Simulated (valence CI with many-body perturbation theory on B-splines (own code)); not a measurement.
Results of a calculation; reference values are marked as such.
# Ladder of approximations for Rf³⁹⁺

Method: valence CI with perturbative core correlation (CI+MBPT): five valence electrons over a frozen Dirac-Fock core [Kr] 4d10 4f14, radial functions for each j: 9 s, 9 p, 8 d, 6 f, 3 g, 1 h, with the one-electron correlation potential Σ1 (screened to all orders), the two-electron term Σ2, the three-electron term Σ3, Breit, model QED; selected single and double excitations, second order for the rest (own B-spline code, finite nucleus).

The last digits are not significant, and no measured levels were compared; by estimate large intervals hold to a few tenths of a per cent, small ones and those within an open d or f shell to about a per cent. The list stops below the first excitations out of the core. The start configuration was taken from a lighter ion of the sequence.

Each rung adds one term. CI alone is the Dirac-Coulomb CI over the frozen core; QED comes last and gives the full result, which names the levels. Energies are above (5s^2 5p1/2^2 5p3/2) J=3/2 on the same rung, in cm⁻¹.

Levels are named by their leading jj configuration (3d3/2^4 stands for four electrons in 3d with j = 3/2), which in mixed levels can hold well under half, so a name can repeat and another be missing.

```json
{"Level": "(5s^2 5p1/2^2 5d3/2) J=3/2", "CI alone": "1155880"}
{"Level": "(5s^2 5p1/2 5p3/2^2) J=3/2", "CI alone": "1255970"}
{"Level": "(5s^2 5p1/2 5p3/2^2) J=5/2", "CI alone": "1289450"}
{"Level": "(5s^2 5p1/2 5p3/2^2) J=1/2", "CI alone": "1333850"}
{"Level": "(5s^2 5p1/2^2 5d5/2) J=5/2", "CI alone": "1430730"}
{"Level": "(5s 5p1/2^2 5p3/2^2) J=5/2", "CI alone": "2015510"}
{"Level": "(5s 5p1/2^2 5p3/2^2) J=1/2", "CI alone": "2113210"}
{"Level": "(5s 5p1/2^2 5p3/2^2) J=3/2", "CI alone": "2124600"}
```

Q: What do these energies become with core correlation, Breit and QED?

A: (5s^2 5p1/2^2 5d3/2) J=3/2 1153620 (-2252); (5s^2 5p1/2 5p3/2^2) J=3/2 1256600 (+631); (5s^2 5p1/2 5p3/2^2) J=5/2 1288830 (-620); (5s^2 5p1/2 5p3/2^2) J=1/2 1331970 (-1875); (5s^2 5p1/2^2 5d5/2) J=5/2 1423120 (-7604); (5s 5p1/2^2 5p3/2^2) J=5/2 2014260 (-1245); (5s 5p1/2^2 5p3/2^2) J=1/2 2107240 (-5971); (5s 5p1/2^2 5p3/2^2) J=3/2 2114780 (-9823).

Q: How does the ionisation energy move along the ladder, and which term matters most?

A: CI alone 1456.3, + Σ1 1458.7, + Σ2 1459.7, + Σ3 1459.5, + Breit 1458.3, + QED 1458.1 eV. The largest step is Σ1, 2.3 eV.

Cost: the run behind this took 2.1 min (wall time) on one thread of Arm Neoverse V2. The host was shared with other jobs, which can slow a run.
